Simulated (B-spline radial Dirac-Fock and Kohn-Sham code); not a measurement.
# X-ray scattering factor of Lr⁶⁴⁺

System: the Lr⁶⁴⁺ ion in the configuration [Kr] 4d3.

The run's input, task.json:

```json
{"items": [{
  "Z": 103,
  "q": 64,
  "cfg": [[1, 0, 2], [2, 0, 2], [2, 1, 6], [3, 0, 2], [3, 1, 6], [3, 2, 10], [4, 0, 2], [4, 1, 6], [4, 2, 3]],
  "A": 266,
  "rrms": 5.9465,
  "do": ["scatter"],
  "s": [0.0, 0.05, 0.1, 0.15, 0.2, 0.25, 0.3, 0.35, 0.4, 0.45, 0.5, 0.6, 0.7, 0.8, 0.9, 1.0, 1.1, 1.2, 1.4, 1.6, 1.8, 2.0, 2.5, 3.0, 3.5, 4.0, 5.0, 6.0],
  "pz": [0, 0.1, 0.15, 0.21, 0.31, 0.46, 0.68, 0.99, 1.4, 2.1, 3.1, 4.6, 6.7, 9.8, 14.0, 21.0, 31.0, 45.0, 66.0, 97.0, 140.0],
  "hv_scatter": [5000, 8047.8, 10000, 17479.3, 30000, 50000, 200000, 1000000]
}]}
```

Launch: `python xray_run.py task.json out`

Level of theory: configuration-average Dirac-Fock orbitals; a radial atomic solver. f₀ is the Fourier transform of the spherical electron density, S the Waller-Hartree incoherent function, and s = sin θ/λ.

| s (Å⁻¹) | f₀ | S |
| --- | --- | --- |
| 0 | 39.000 | 0.000 |
| 0.05 | 38.979 | 0.020 |
| 0.1 | 38.914 | 0.079 |
| 0.15 | 38.808 | 0.178 |
| 0.2 | 38.659 | 0.314 |
| 0.25 | 38.470 | 0.487 |
| 0.3 | 38.240 | 0.695 |
| 0.35 | 37.972 | 0.936 |
| 0.4 | 37.667 | 1.209 |
| 0.45 | 37.326 | 1.510 |
| 0.5 | 36.951 | 1.837 |
| 0.6 | 36.109 | 2.560 |
| 0.7 | 35.157 | 3.357 |
| 0.8 | 34.115 | 4.205 |
| 0.9 | 33.001 | 5.088 |
| 1 | 31.835 | 5.986 |
| 1.1 | 30.637 | 6.888 |
| 1.2 | 29.425 | 7.783 |
| 1.4 | 27.021 | 9.523 |
| 1.6 | 24.733 | 11.172 |
| 1.8 | 22.635 | 12.722 |
| 2 | 20.765 | 14.170 |
| 2.5 | 17.078 | 17.346 |
| 3 | 14.462 | 19.908 |
| 3.5 | 12.425 | 21.989 |
| 4 | 10.683 | 23.761 |
| 5 | 7.906 | 26.737 |
| 6 | 6.169 | 29.114 |

f₀ starts at the number of electrons, 39, and has fallen to half at s ≈ 2.17 Å⁻¹. The sum of ⟨r²⟩ over the electrons is 1.165 bohr².

Values without a named source are computed, but for edge energies of neutral atoms, which are taken from tables.
